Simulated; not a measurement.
Two structures of CH₈BNO, closed shell, reached by relaxing down either side of one saddle point (PBE0-D4/def2-TZVP). Energies are electronic, without zero-point energy. Program: an electronic-structure code. Basis: def2-TZVPP and def2-QZVPP. Cores are frozen in the correlated methods. Extrapolation: Hartree–Fock as exp(−7.88 √X), correlation as X^−2.97. First:

| atom | x (Å) | y (Å) | z (Å) |
| --- | --- | --- | --- |
| B1 | -1.0563 | 1.2374 | 0.0982 |
| N2 | -0.5015 | 0.0667 | 0.5905 |
| C3 | -0.6396 | -1.2648 | 0.0353 |
| H4 | -0.8717 | 2.2563 | 0.6986 |
| H5 | -1.6842 | 1.1959 | -0.9209 |
| H6 | 1.5071 | 0.4168 | -0.3092 |
| O7 | 2.4080 | 0.0851 | -0.3986 |
| H8 | 0.0055 | 0.0897 | 1.4635 |
| H9 | -1.1904 | -1.2003 | -0.9028 |
| H10 | 0.3376 | -1.7124 | -0.1632 |
| H11 | -1.1899 | -1.9210 | 0.7154 |
| H12 | 2.8756 | 0.7508 | -0.9066 |

Second:

B1  (0.128, 1.244, -0.087)
N2  (-0.004, -0.172, 0.779)
C3  (-0.396, -1.340, -0.017)
H4  (0.389, 2.054, 0.788)
H5  (-0.981, 1.394, -0.577)
H6  (0.910, -0.326, 1.197)
O7  (1.203, 1.029, -1.017)
H8  (-0.657, -0.013, 1.540)
H9  (0.320, -1.445, -0.830)
H10  (-0.415, -2.254, 0.579)
H11  (-1.382, -1.153, -0.439)
H12  (0.885, 0.981, -1.916)
(Å)

Task: Which bonds change from the first to the second?

Result: CH₆BN ([BH2][NH][CH3]) + H₂O → CH₅N ([CH3][NH2]) + BH₃O ([BH2][OH]) (still joined by a long B–N bond); bonds formed: B1–O7, N2–H6; bonds broken: H6–O7; bonds weakened to dative contacts: B1–N2.

Task: Give the saddle point's structure and its height above each. (To be estimated.)

Result: Computed: 0.791 eV above the first and 1.214 eV above the second (CCSD(T) at an estimated basis limit (MP2 extrapolated from triple and quadruple zeta, plus CCSD(T) − MP2 in triple zeta)).
```json
{"atom": "B1", "x (Å)": "-0.1120", "y (Å)": "1.1628", "z (Å)": "-0.1106"}
{"atom": "N2", "x (Å)": "0.0129", "y (Å)": "-0.1919", "z (Å)": "0.6358"}
{"atom": "C3", "x (Å)": "-0.6610", "y (Å)": "-1.3728", "z (Å)": "0.1234"}
{"atom": "H4", "x (Å)": "-0.3576", "y (Å)": "2.1033", "z (Å)": "0.5958"}
{"atom": "H5", "x (Å)": "-0.7122", "y (Å)": "1.0828", "z (Å)": "-1.1546"}
{"atom": "H6", "x (Å)": "1.2634", "y (Å)": "0.1933", "z (Å)": "0.1227"}
{"atom": "O7", "x (Å)": "1.4901", "y (Å)": "1.1709", "z (Å)": "-0.4194"}
{"atom": "H8", "x (Å)": "-0.0878", "y (Å)": "-0.1197", "z (Å)": "1.6390"}
{"atom": "H9", "x (Å)": "-0.4672", "y (Å)": "-1.4628", "z (Å)": "-0.9470"}
{"atom": "H10", "x (Å)": "-0.2938", "y (Å)": "-2.2790", "z (Å)": "0.6124"}
{"atom": "H11", "x (Å)": "-1.7469", "y (Å)": "-1.3238", "z (Å)": "0.2568"}
{"atom": "H12", "x (Å)": "1.6722", "y (Å)": "1.0370", "z (Å)": "-1.3540"}
```

The T1 diagnostic stays at or below 0.012.

The step is the kind of ligand exchange by which a precursor binds to a hydroxyl group, or is hydrolysed, in atomic layer deposition of oxides.

Labels in which every atom is bracketed show which atoms are joined, not bond orders.

For scale, one of the runs: CCSD(T)/def2-TZVPP, 236 basis functions, launched by `dft run in.yaml --threads 4 --pin off --events-out ev --progress --plain --max-ram 9574MiB`. Hardware: 4 CPU threads of an Intel Xeon, shared host. Wall time 110 s; peak host memory 4.6 GiB.
